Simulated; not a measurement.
Reactions of CH8OSi2 (`C[SiH2]O[SiH3]`).

Gas-phase electronic energies from the program, PBE0-D4/def2-TZVP geometries. CCSD(T)/CBS is the MP2 limit (def2-TZVPP, def2-QZVPP) plus CCSD(T) − MP2 in def2-TZVPP, frozen cores. This one scheme is used for every species. Functionals use def2-TZVPP. B3LYP here is the variant with VWN-RPA as its local correlation; programs differ in this. Each species was taken in one conformer, which may not be the lowest.

```csv
reaction,CCSD(T)/CBS(def2) (kcal/mol)
`C[SiH2]O[SiH3]` + `BSC#C` → `C#CSB[SiH2]C` + `O[SiH3]`,?
`C[SiH2]O[SiH3]` + `c1cc[nH]c1` → `Cn1cccc1` + `[SiH3]O[SiH3]`,16.2
`C[SiH2]O[SiH3]` + CH₃SH → `CS[SiH2]O[SiH3]` + CH₄,-17.0
`C[SiH2]O[SiH3]` + PH₃ → `C[SiH2]P` + `O[SiH3]`,22.0
`C[SiH2]O[SiH3]` + `N[SiH](O)Cl` → `N[SiH](Cl)O[SiH3]` + `C[SiH2]O`,0.8
`C[SiH2]O[SiH3]` + `C=NCS` → `C=NCS[SiH3]` + `C[SiH2]O`,11.4
`C[SiH2]O[SiH3]` + `NCS` → `NCS[SiH3]` + `C[SiH2]O`,12.3
`C[SiH2]O[SiH3]` + `C=CO[SiH2][SiH3]` → `C=C[SiH](C)O[SiH3]` + `O[SiH2][SiH3]`,-17.5
`C[SiH2]O[SiH3]` + `N[SiH3]` → `[SiH3]N[SiH2]O[SiH3]` + CH₄,?
`C[SiH2]O[SiH3]` + `BO` → `BO[SiH2]C` + `O[SiH3]`,?
```

(1) Fill in the missing values. (Estimate.)

Largest T1 diagnostic: 0.014, for `BO`.

Answers

(1) The calculation gave: `C[SiH2]O[SiH3]` + `BSC#C` → `C#CSB[SiH2]C` + `O[SiH3]`: +28.5 kcal/mol; `C[SiH2]O[SiH3]` + `N[SiH3]` → `[SiH3]N[SiH2]O[SiH3]` + CH₄: -19.3 kcal/mol; `C[SiH2]O[SiH3]` + `BO` → `BO[SiH2]C` + `O[SiH3]`: +5.5 kcal/mol.

Wall times of runs on species here (4 to 16 atoms): PBE0-D4/def2-TZVPP single point (26 runs), 0.25 to 8 s each on 2 to 4 threads, plus one NVIDIA H100 GPU for 3 of the runs; PBE0-D4/def2-TZVP vibrational analysis (24 runs), 1.7 s to 7.6 min each on 2 to 4 threads, plus one NVIDIA H100 GPU for 2 of the runs. They ran on various AMD EPYC, Arm Neoverse and Intel Xeon processors (where recorded). Some hosts and some GPUs were shared, and the program was a development build.
